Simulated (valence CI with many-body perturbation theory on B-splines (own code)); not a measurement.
## Lv84+ in brief

Computed by relativistic CI+MBPT: four valence electrons over a frozen Dirac-Fock core [Ar] 3d10, a basis of 9 s, 9 p, 8 d, 6 f, 3 g, 1 h functions for each j, with the one-electron correlation potential Σ1 (screened to all orders), the two-electron term Σ2, the three-electron term Σ3, Breit, model QED; selected single and double excitations, second order for the rest, scaled by the run's own slope (own B-spline code, finite nucleus).

No measured spectrum was set against this ion. As an estimate, large intervals hold to a few tenths of a per cent, small ones and those within an open d or f shell to about a per cent. The start configuration was taken from a lighter ion of the sequence.

Levels are named by their leading jj configuration (3d3/2^4 stands for four electrons in 3d with j = 3/2), which in mixed levels can hold well under half, so a name can repeat and another be missing.

Rates and lifetimes use the calculated energies. Strong lines usually hold to 10 to 20 %, long lifetimes can be off by a factor of two.

Task: What is the ground level?

Result: (4s^2 4p1/2^2) J=0, composition 67 % 4s2 4p2 3P + 33 % 4s2 4p2 1S.

Task: What is the ionisation energy?

Result: 8533.9 eV.

Task: What are the static dipole polarisabilities of the lowest levels?

Result: (4s^2 4p1/2^2) J=0 0.00147 bohr³, of which the core gives 0.000231.

Task: Name the longest-lived excited levels whose lifetime is computed, and their main decay.

Result: (4s^2 4p1/2 4p3/2) J=2 at 9543.1 × 10³ cm⁻¹ lives 342 ps, mostly by E2 to (4s^2 4p1/2^2) J=0; (4s^2 4p1/2 4p3/2) J=1 at 9487.5 × 10³ cm⁻¹ lives 122 ps, mostly by M1 to (4s^2 4p1/2^2) J=0.

Task: How well does LS coupling describe the low levels?

Result: Among the lowest 20 levels the leading LS term, summed over configurations, holds 51 % on average. For single configurations the figures are 50 % in LS and 99 % in jj coupling. Terms mix most in the J = 2 level at 15656 × 10³ cm⁻¹, where the leading one holds 26 %.

The calculation behind this took 46 s of wall time on one thread of Arm Neoverse V1. The host was shared with other jobs.
